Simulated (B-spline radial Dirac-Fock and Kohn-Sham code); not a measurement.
## Auger decay of the N3 hole in Bk⁵⁺

System: berkelium as Bk⁵⁺, 1s2 2s2 2p6 3s2 3p6 3d10 4s2 4p6 4d10 4f14 5s2 5p6 5d10 5f6 6s2 6p6.

The run's input, task.json:

```json
{"items": [{
  "Z": 97,
  "q": 5,
  "cfg": [[1, 0, 2], [2, 0, 2], [2, 1, 6], [3, 0, 2], [3, 1, 6], [3, 2, 10], [4, 0, 2], [4, 1, 6], [4, 2, 10], [4, 3, 14], [5, 0, 2], [5, 1, 6], [5, 2, 10], [5, 3, 6], [6, 0, 2], [6, 1, 6]],
  "A": 247,
  "rrms": 5.8153,
  "do": ["binding", "quiet", "decay"],
  "holes": ["K", "L1", "L2", "L3", "M1", "M2", "M3", "M4", "M5", "N1", "N2", "N3", "N4", "N5", "N6", "N7"]
}]}
```

Command: `python xray_run.py task.json out`

Model: one-electron (LDA, Dirac) transition rates at Dirac-Fock energies. Program: a radial atomic solver. Kinetic energies are configuration averages from the vacuum level; the two-hole energies are estimated from single-hole states.

```tsv
transition	kinetic energy (eV)	width (meV)	share (%)
N3-N5O3	0.93	1440	15.9
N3-N4O4	63.13	204	2.3
N3-N4O5	74.95	301	3.3
N3-N5O4	119.1	1300	14.3
N3-N5O5	132.0	1560	17.2
N3-N4P3	197.9	79.6	0.9
N3-N5P1	209.6	262	2.9
N3-N6O1	232.3	103	1.1
N3-N5P2	237.6	249	2.8
N3-N7O1	247.2	243	2.7
N3-N5P3	254.6	239	2.6
N3-N5O6	258.7	89.9	1.0
N3-N5O7	260.6	116	1.3
N3-N7O2	325.4	184	2.0
N3-N6O3	391.0	543	6.0
N3-N7O3	406.0	659	7.3
N3-N6O5	521.9	81.8	0.9
N3-N7O5	537.0	113	1.3
N3-O2O3	580.3	60.0	0.7
N3-N6P3	644.9	65.7	0.7
N3-O3O3	658.9	75.6	0.8
N3-N7P3	659.8	80.4	0.9
N3-O3O4	776.6	93.9	1.0
N3-O3O5	790.1	125	1.4
```

Coster-Kronig rates are the weakest part of this model and often come out 1.5 to 2.5 times too large. Channels within a few eV of threshold rest on estimated energies and may be closed in reality. The listed channels hold 91 % of the non-radiative rate. Summed by principal shells, of 9.03 eV in all: NNO 79.2 %, NNP 12.7 %, NOO 6.2 %, NOP 1.2 %, NNN 0.7 %.

Values without a named source are computed, but for edge energies of neutral atoms, which are taken from tables.
